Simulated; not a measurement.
Ir3+, 74 electrons, occupied as [Xe] 4f14 5d6.

Method: non-relativistic Kohn-Sham, PBE, spin-polarised, spherical densities, point nucleus; open shells are filled with parallel spins first (spin-orbit coupling, left out, can overturn this in heavy ions); relativity is left out, which matters for an element this heavy; computed with a radial shooting solver on a logarithmic mesh with Libxc functionals.

Energy parts (eV):
total: -457365.29
kinetic: 457253.11
electron-nucleus: -1086864.05
Hartree: 181134.81
exchange-correlation: -8889.15

Orbitals (lengths in bohr, moments of r in powers of bohr; r(max) is where P^2 peaks):
1s down: occ. 1; eigenvalue (eV) -69299.93; r(max) 0.01305; <r^4> 6.731e-07
1s up: occ. 1; eigenvalue (eV) -69299.93; r(max) 0.01305; <r^4> 6.731e-07
2s up: occ. 1; eigenvalue (eV) -11524.89; r(max) 0.07100; <r^4> 0.0001089
2s down: occ. 1; eigenvalue (eV) -11524.57; r(max) 0.07100; <r^4> 0.0001089
2p up: occ. 3; eigenvalue (eV) -11068.58; r(max) 0.05509; <r^4> 0.00006835
2p down: occ. 3; eigenvalue (eV) -11068.35; r(max) 0.05509; <r^4> 0.00006834
3s up: occ. 1; eigenvalue (eV) -2696.868; r(max) 0.1944; <r^4> 0.003742
3s down: occ. 1; eigenvalue (eV) -2696.751; r(max) 0.1944; <r^4> 0.003742
3p up: occ. 3; eigenvalue (eV) -2483.211; r(max) 0.1830; <r^4> 0.003321
3p down: occ. 3; eigenvalue (eV) -2483.091; r(max) 0.1830; <r^4> 0.003321
3d up: occ. 5; eigenvalue (eV) -2084.807; r(max) 0.1440; <r^4> 0.002229
3d down: occ. 5; eigenvalue (eV) -2084.599; r(max) 0.1440; <r^4> 0.002229
4s up: occ. 1; eigenvalue (eV) -584.1591; r(max) 0.4351; <r^4> 0.08514
4s down: occ. 1; eigenvalue (eV) -583.9230; r(max) 0.4352; <r^4> 0.08506
4p up: occ. 3; eigenvalue (eV) -493.1251; r(max) 0.4350; <r^4> 0.09275
4p down: occ. 3; eigenvalue (eV) -492.8729; r(max) 0.4350; <r^4> 0.09261
4d up: occ. 5; eigenvalue (eV) -326.3496; r(max) 0.4290; <r^4> 0.1135
4d down: occ. 5; eigenvalue (eV) -326.0409; r(max) 0.4290; <r^4> 0.1130
5s up: occ. 1; eigenvalue (eV) -110.4666; r(max) 0.9798; <r^4> 2.435
5s down: occ. 1; eigenvalue (eV) -107.9363; r(max) 0.9752; <r^4> 2.393
4f up: occ. 7; eigenvalue (eV) -105.0336; r(max) 0.3893; <r^4> 0.2305
4f down: occ. 7; eigenvalue (eV) -104.5798; r(max) 0.3892; <r^4> 0.2239
5p up: occ. 3; eigenvalue (eV) -82.4503; r(max) 1.044; <r^4> 3.564
5p down: occ. 3; eigenvalue (eV) -79.6817; r(max) 1.038; <r^4> 3.527
5d up: occ. 5; eigenvalue (eV) -39.0709; r(max) 1.262; <r^4> 11.60
5d down: occ. 1; eigenvalue (eV) -36.0954; r(max) 1.255; <r^4> 12.48

The highest occupied level is 5d down at -36.095 eV. For comparison, the ionisation energy in NIST's Atomic Spectra Database is 40 eV (theoretical). In exact Kohn-Sham theory the highest level is minus the ionisation energy, but local and semilocal functionals leave it too shallow, through self-interaction and a potential that decays too fast; potentials with the right tail come closer. Virial ratio -V/T = 2.00025.

The calculation behind this took 0.24 s (wall time) on one thread (processor not recorded).
